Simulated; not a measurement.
Ni(dadMe)(CCH)2 (C8H10N2Ni). Charge 0, multiplicity 1. Geometry PBE0-D4/def2-SVP.

Cartesian coordinates in Å:
```
Ni 0.332 -0.250 -0.439
N 0.321 -0.131 1.499
C 1.279 -0.730 2.389
C -0.660 0.556 1.963
C -1.562 1.110 0.963
N -1.266 0.836 -0.256
C -2.083 1.326 -1.334
H 1.299 -1.814 2.208
H 1.055 -0.514 3.446
H 2.283 -0.370 2.121
H -0.814 0.722 3.038
H -2.435 1.715 1.242
H -2.935 1.923 -0.971
H -1.453 1.919 -2.012
H -2.430 0.471 -1.931
C 0.281 -0.331 -2.255
C 0.188 -0.350 -3.475
H 0.127 -0.380 -4.548
C 1.843 -1.258 -0.542
C 2.866 -1.930 -0.541
H 3.763 -2.521 -0.567
```

The restricted singlet is unstable towards broken spin symmetry in Hartree–Fock (as tested in another run); at HF/STO-3G, PBE-D4/def2-TZVP, r2SCAN-D4/def2-TZVP, PBE0-D4/def2-SVP and others this wasn't settled.

Estimate the orbital energies around the gap (eV) with HF/STO-3G, PBE-D4/def2-TZVP, r2SCAN-D4/def2-TZVP, PBE0-D4/def2-SVP, PBE0-D4/def2-TZVP.


```json
{"orbital": "HOMO−13", "HF/STO-3G": "-15.41", "PBE-D4/def2-TZVP": "-9.69", "r2SCAN-D4/def2-TZVP": "-10.04", "PBE0-D4/def2-SVP": "-11.11", "PBE0-D4/def2-TZVP": "-11.21"}
{"orbital": "HOMO−12", "HF/STO-3G": "-15.18", "PBE-D4/def2-TZVP": "-9.36", "r2SCAN-D4/def2-TZVP": "-9.70", "PBE0-D4/def2-SVP": "-10.88", "PBE0-D4/def2-TZVP": "-10.91"}
{"orbital": "HOMO−11", "HF/STO-3G": "-14.84", "PBE-D4/def2-TZVP": "-9.28", "r2SCAN-D4/def2-TZVP": "-9.52", "PBE0-D4/def2-SVP": "-10.48", "PBE0-D4/def2-TZVP": "-10.55"}
{"orbital": "HOMO−10", "HF/STO-3G": "-13.33", "PBE-D4/def2-TZVP": "-8.10", "r2SCAN-D4/def2-TZVP": "-8.42", "PBE0-D4/def2-SVP": "-9.38", "PBE0-D4/def2-TZVP": "-9.51"}
{"orbital": "HOMO−9", "HF/STO-3G": "-12.85", "PBE-D4/def2-TZVP": "-7.78", "r2SCAN-D4/def2-TZVP": "-8.09", "PBE0-D4/def2-SVP": "-9.07", "PBE0-D4/def2-TZVP": "-9.11"}
{"orbital": "HOMO−8", "HF/STO-3G": "-12.56", "PBE-D4/def2-TZVP": "-7.70", "r2SCAN-D4/def2-TZVP": "-7.96", "PBE0-D4/def2-SVP": "-8.94", "PBE0-D4/def2-TZVP": "-9.08"}
{"orbital": "HOMO−7", "HF/STO-3G": "-12.11", "PBE-D4/def2-TZVP": "-7.04", "r2SCAN-D4/def2-TZVP": "-7.38", "PBE0-D4/def2-SVP": "-8.73", "PBE0-D4/def2-TZVP": "-8.91"}
{"orbital": "HOMO−6", "HF/STO-3G": "-12.11", "PBE-D4/def2-TZVP": "-6.62", "r2SCAN-D4/def2-TZVP": "-6.81", "PBE0-D4/def2-SVP": "-7.79", "PBE0-D4/def2-TZVP": "-7.98"}
{"orbital": "HOMO−5", "HF/STO-3G": "-9.72", "PBE-D4/def2-TZVP": "-6.18", "r2SCAN-D4/def2-TZVP": "-6.39", "PBE0-D4/def2-SVP": "-7.55", "PBE0-D4/def2-TZVP": "-7.75"}
{"orbital": "HOMO−4", "HF/STO-3G": "-9.10", "PBE-D4/def2-TZVP": "-5.32", "r2SCAN-D4/def2-TZVP": "-5.47", "PBE0-D4/def2-SVP": "-6.62", "PBE0-D4/def2-TZVP": "-6.83"}
{"orbital": "HOMO−3", "HF/STO-3G": "-8.61", "PBE-D4/def2-TZVP": "-5.26", "r2SCAN-D4/def2-TZVP": "-5.45", "PBE0-D4/def2-SVP": "-6.29", "PBE0-D4/def2-TZVP": "-6.44"}
{"orbital": "HOMO−2", "HF/STO-3G": "-8.05", "PBE-D4/def2-TZVP": "-5.24", "r2SCAN-D4/def2-TZVP": "-5.39", "PBE0-D4/def2-SVP": "-6.27", "PBE0-D4/def2-TZVP": "-6.44"}
{"orbital": "HOMO−1", "HF/STO-3G": "-7.53", "PBE-D4/def2-TZVP": "-5.03", "r2SCAN-D4/def2-TZVP": "-5.20", "PBE0-D4/def2-SVP": "-6.01", "PBE0-D4/def2-TZVP": "-6.14"}
{"orbital": "HOMO", "HF/STO-3G": "-3.61", "PBE-D4/def2-TZVP": "-4.85", "r2SCAN-D4/def2-TZVP": "-5.01", "PBE0-D4/def2-SVP": "-5.93", "PBE0-D4/def2-TZVP": "-6.09"}
{"orbital": "LUMO", "HF/STO-3G": "4.62", "PBE-D4/def2-TZVP": "-3.81", "r2SCAN-D4/def2-TZVP": "-3.81", "PBE0-D4/def2-SVP": "-3.08", "PBE0-D4/def2-TZVP": "-3.20"}
{"orbital": "LUMO+1", "HF/STO-3G": "5.53", "PBE-D4/def2-TZVP": "-1.93", "r2SCAN-D4/def2-TZVP": "-1.78", "PBE0-D4/def2-SVP": "-0.01", "PBE0-D4/def2-TZVP": "-0.23"}
{"orbital": "LUMO+2", "HF/STO-3G": "6.25", "PBE-D4/def2-TZVP": "-0.58", "r2SCAN-D4/def2-TZVP": "-0.33", "PBE0-D4/def2-SVP": "0.59", "PBE0-D4/def2-TZVP": "0.38"}
{"orbital": "LUMO+3", "HF/STO-3G": "9.42", "PBE-D4/def2-TZVP": "0.00", "r2SCAN-D4/def2-TZVP": "0.27", "PBE0-D4/def2-SVP": "1.33", "PBE0-D4/def2-TZVP": "0.95"}
{"orbital": "LUMO+4", "HF/STO-3G": "9.71", "PBE-D4/def2-TZVP": "0.29", "r2SCAN-D4/def2-TZVP": "0.85", "PBE0-D4/def2-SVP": "1.52", "PBE0-D4/def2-TZVP": "1.12"}
{"orbital": "LUMO+5", "HF/STO-3G": "11.65", "PBE-D4/def2-TZVP": "0.52", "r2SCAN-D4/def2-TZVP": "1.10", "PBE0-D4/def2-SVP": "1.59", "PBE0-D4/def2-TZVP": "1.18"}
```

Run times: 5 timed runs behind this (inputs of 21 atoms) took 0.9 to 11 s of wall time each (median 3.2 s), on 4 threads of AMD EPYC 9R45. For example: PBE0-D4/def2-SVP single point, 2.9 s; PBE-D4/def2-TZVP single point, 3.2 s; r2SCAN-D4/def2-TZVP single point, 6.5 s; PBE0-D4/def2-TZVP single point, 11 s. Launch command: `dft run in.yaml --threads 4 --pin off --events-out ev --progress --plain --max-ram 9574MiB`. This isn't a like-for-like benchmark. The hosts were shared, and the program was a development build.
